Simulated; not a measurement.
The numbers below are computed, except where a source is named.
The bismuth ion Bi+, configuration [Hg] 6p2 (the NIST ground configuration). Level of theory: non-relativistic Kohn-Sham, MS2 meta-GGA, spin-polarised, spherical densities, point nucleus; open shells are filled with parallel spins first (spin-orbit coupling, left out, can overturn this in heavy ions); meta-GGA in the generalised Kohn-Sham scheme; relativity is left out, which matters for an element this heavy (a radial shooting solver on a logarithmic mesh with Libxc functionals).

Local quantities along the radius. ELF = 1/(1 + alpha^2) is the electron localisation function; alpha = (tau - tau_W)/tau_unif compares the Pauli kinetic energy density with that of the uniform gas (summed over spins); r v_xc is r times the local exchange-correlation potential of spin up (hartree bohr, multiplicative part alone); s = |grad rho|/(2 (3 pi^2)^(1/3) rho^(4/3)) is the reduced gradient.

r (bohr)	ELF	alpha	r v_xc	s
0.001301	0.999	0.02617	-0.1166	0.3875
0.001515	0.999	0.02745	-0.1320	0.3921
0.001763	0.999	0.02902	-0.1495	0.3974
0.002053	0.999	0.03096	-0.1693	0.4037
0.00239	0.999	0.03339	-0.1917	0.4110
0.002782	0.999	0.03646	-0.2169	0.4198
0.003265	0.998	0.04064	-0.2467	0.4307
0.003801	0.998	0.04585	-0.2782	0.4430
0.004425	0.997	0.05276	-0.3131	0.4576
0.005151	0.996	0.06213	-0.3517	0.4748
0.005997	0.994	0.07513	-0.3944	0.4953
0.006981	0.991	0.09364	-0.4419	0.5194
0.008127	0.986	0.1207	-0.4957	0.5475
0.009537	0.974	0.1643	-0.5611	0.5814
0.0111	0.950	0.2292	-0.6306	0.6167
0.01293	0.901	0.3317	-0.6823	0.6520
0.01505	0.804	0.4931	-0.5734	0.6799
0.01752	0.649	0.7358	-0.3141	0.6866
0.02039	0.476	1.050	-0.5585	0.6519
0.02374	0.359	1.335	-0.5767	0.5620
0.02786	0.333	1.415	-0.6005	0.4276
0.03243	0.398	1.229	-0.6430	0.3179
0.03776	0.527	0.9481	-0.7305	0.2691
0.04396	0.650	0.7339	-0.9304	0.2809
0.05117	0.711	0.6373	-1.015	0.3304
0.05957	0.694	0.6645	-0.9614	0.3924
0.06935	0.592	0.8295	-0.8645	0.4378
0.08138	0.443	1.121	-0.9524	0.4230
0.09474	0.376	1.289	-0.9731	0.3325
0.1103	0.440	1.129	-1.030	0.2406
0.1284	0.584	0.8435	-1.206	0.2315
0.1495	0.683	0.6816	-1.396	0.3007
0.174	0.658	0.7205	-1.239	0.4025
0.2026	0.484	1.034	-1.207	0.4654
0.2377	0.310	1.490	-1.176	0.3676
0.2768	0.367	1.313	-1.248	0.1936
0.3222	0.580	0.8511	-1.449	0.1699
0.3751	0.714	0.6323	-1.750	0.2690
0.4367	0.711	0.6382	-1.612	0.4146
0.5084	0.564	0.8793	-1.286	0.5645
0.5918	0.335	1.409	-1.262	0.6114
0.6945	0.280	1.603	-1.183	0.4352
0.8085	0.480	1.042	-1.230	0.3110
0.9412	0.689	0.6722	-1.565	0.3683
1.096	0.718	0.6266	-1.391	0.5122
1.276	0.612	0.7961	-1.081	0.6811
1.485	0.427	1.157	-1.126	0.8245
1.729	0.295	1.546	-1.003	0.8770
2.029	0.307	1.503	-0.9536	0.8308
2.362	0.465	1.073	-1.025	0.8276
2.75	0.671	0.6998	-1.238	0.9731
3.201	0.736	0.5983	-0.9214	1.304
3.726	0.667	0.7071	-0.4310	1.870
4.338	0.469	1.064	-0.6140	2.790
5.05	0.217	1.901	-0.4568	4.393
5.926	0.054	4.174	-0.3744	7.670
6.899	0.009	10.54	-0.2606	14.27
8.032	0.001	32.51	-0.1537	29.38
9.35	0.000	126.7	-0.07844	67.93

On this mesh the ELF has minima near r = 0.028, 0.095, 0.24, 0.69, 1.7 bohr, which separate the shells, and maxima near 0.051 (0.71), 0.15 (0.68), 0.38 (0.71), 1.1 (0.72), 3.2 (0.74).

Run time: the run behind this took 0.27 s (wall time) on one thread (processor not recorded).
